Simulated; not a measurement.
Exchange energies: the exact (Fock) value of the Kohn-Sham orbitals and density-functional approximations, as 100 (|E| - |E exact|)/|E exact|, negative where the magnitude is too small. Species: Rh4+ [Kr] 4d5; Po4+ [Hg]; Am+ [Rn] 5f7 7s1; Re+ [Xe] 4f14 5d5 6s1. Calculated with a radial shooting solver on a logarithmic mesh with Libxc functionals: non-relativistic Kohn-Sham, exchange-only PBE, spin-polarised, spherical densities, point nucleus. Every spin shell is full or empty, so the densities are truly spherical. Functionals are evaluated on that one density, not self-consistently.

| functional | Rh4+ | Po4+ | Am+ | Re+ |
|---|---|---|---|---|
| exact (hartree) | -132.579 | -372.001 | -454.615 | -309.780 |
| LDA | -5.15 | -3.75 | -3.51 | -3.82 |
| revPBE | -0.32 | -0.28 | -0.25 | -0.15 |
| PW91 | -0.06 | +0.02 | +0.05 | +0.15 |
| PW86 | -0.18 | -0.42 | -0.44 | -0.26 |
| WC | -0.96 | -0.63 | -0.57 | -0.54 |
| revTPSS | -0.93 | -0.92 | -0.88 | -0.81 |
| SCAN | +0.18 | +0.03 | +0.02 | +0.15 |
| TASK | -2.29 | -1.79 | -1.70 | -1.80 |

Cost: 4 timed runs behind this needed 0.26 to 0.47 s of wall time each, on one thread (processor not recorded).
